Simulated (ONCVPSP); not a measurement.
## Which change was made? (Pa, ONCV)

```
Element                 : Pa (Z = 91)
Generator               : ONCVPSP 4.0.1
Type                    : optimised norm-conserving Vanderbilt (ONCV)
Functional              : PW91
Relativity              : fully relativistic
Frozen core             : [Xe] 4f14 5d10
Valence charge          : 13
Reference configuration : 5f2 6s2 6p6 6d1 7s2
Partial waves           : 6s+7s: rc 2.10 bohr, ncon 4, nbas 8, qcut 5.3 1/bohr, 2 projectors; 6p: rc 2.35 bohr, ncon 4, nbas 8, qcut 7 1/bohr, 1 projector; 6d: rc 2.60 bohr, ncon 3, nbas 7, qcut 4.2 1/bohr, 2 projectors, debl 0.6 Ha; 5f: rc 1.65 bohr, ncon 3, nbas 7, qcut 10.7 1/bohr, 2 projectors, debl 1.3 Ha
Local potential         : polynomial inside 1.15 bohr (lpopt 5, dvloc0 4 Ha)
Core correction         : polynomial model core, fcfact 0.4
```

Open shells are filled in proportion to 2j + 1.

Cutoffs, loose and tight: the cutoffs (Ha) at which the residual kinetic energy of the hardest occupied pseudo-wave falls to 1 and 0.1 mHa per electron. They do not see the model core or the augmentation charge, which bear on the density cutoff. Test errors are all-electron minus pseudo excitation energies from the reference, over the configurations 5f2 6s2 6p6 6d1 7s1; 5f2 6s2 6p6 6d1 7s0; 5f2 6s2 6p6 6d0 7s0; 5f2 6s2 6p5 6d1 7s2; variants that change the core or the reference have their own tests. The largest error is taken over the tests solved by every variant that gives reliable tests at all, those not shown here included: 5f2 6s2 6p5 6d1 7s2; 5f2 6s2 6p6 6d1 7s0; 5f2 6s2 6p6 6d1 7s1.

The base gives: outcome: generated; cutoff, loose: 41 Ha; cutoff, tight: 46 Ha; bound ghosts: s, p3/2, p1/2; GHOST(+) flags above zero: d5/2, d3/2; largest test error (meV): -8.2.

(1) After one change the result is: outcome: generated; cutoff, loose: 34 Ha; cutoff, tight: 40 Ha; bound ghosts: s, p3/2, p1/2; GHOST(+) flags above zero: d5/2, d3/2; largest test error (meV): -8.2. Which change was it?
A. f: rc 2.04
B. f: rc 1.18
C. f: rc 2.32

Results:

(1) A. The others give: f: rc 2.32 → outcome: generated; cutoff, loose: 29 Ha; cutoff, tight: 33 Ha; bound ghosts: s, p3/2, p1/2; GHOST(+) flags above zero: d5/2, d3/2; largest test error (meV): -9.4 | f: rc 1.18 → outcome: generated; cutoff, loose: 50 Ha; cutoff, tight: 59 Ha; bound ghosts: s, p3/2, p1/2; GHOST(+) flags above zero: d5/2, d3/2; largest test error (meV): -8.6.

Timing: 4 timed runs behind this took 9.4 to 9.7 s of wall time each, on one thread (processor not recorded).
